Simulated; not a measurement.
One change: `BC(=C)[SiH2][SiH3]` becomes `B[C](=C)[AlH][F]`.

PBE0-D4/def2-TZVP geometries, multiplicity 1. Each molecule was computed in one conformer, which needn't be the lowest.

| property | `BC(=C)[SiH2][SiH3]` |
| --- | --- |
| HOMO–LUMO gap (PBE/def2-TZVPP) / eV | 3.48 |
| LUMO energy (B3LYP/def2-TZVPP) / eV | -2.52 |
| size of the dipole moment (ωB97M-V/def2-TZVPP) / D | 1.34 |
| LUMO energy (PBE/def2-TZVPP) / eV | -3.32 |
| HOMO energy (PBE0/def2-TZVPP) / eV | -7.83 |
| HOMO–LUMO gap (B3LYP/def2-TZVPP) / eV | 5.11 |

Task: Give the same properties after the change, and the shifts. (Best estimate.)

Result: the program gave:
| property | `B[C](=C)[AlH][F]` | shift |
| --- | --- | --- |
| HOMO–LUMO gap (PBE/def2-TZVPP) / eV | 3.27 | -0.21 |
| LUMO energy (B3LYP/def2-TZVPP) / eV | -2.62 | -0.10 |
| size of the dipole moment (ωB97M-V/def2-TZVPP) / D | 2.43 | 1.09 |
| LUMO energy (PBE/def2-TZVPP) / eV | -3.43 | -0.11 |
| HOMO energy (PBE0/def2-TZVPP) / eV | -7.96 | -0.13 |
| HOMO–LUMO gap (B3LYP/def2-TZVPP) / eV | 5.15 | 0.04 |

Dipoles are sizes alone; their direction can turn.

B3LYP here is the variant with VWN-RPA as its local correlation; programs differ in this.

Wall times of runs on species here (10 to 14 atoms): PBE0-D4/def2-TZVPP single point (2 runs), 2.4 to 5.5 s each on 2 to 4 threads; PBE0-D4/def2-TZVP vibrational analysis, 2.1 min on 2 threads. They ran on Arm Neoverse V1 or Intel Xeon Platinum 8581C. The hosts were shared with other jobs. The program was a development build.
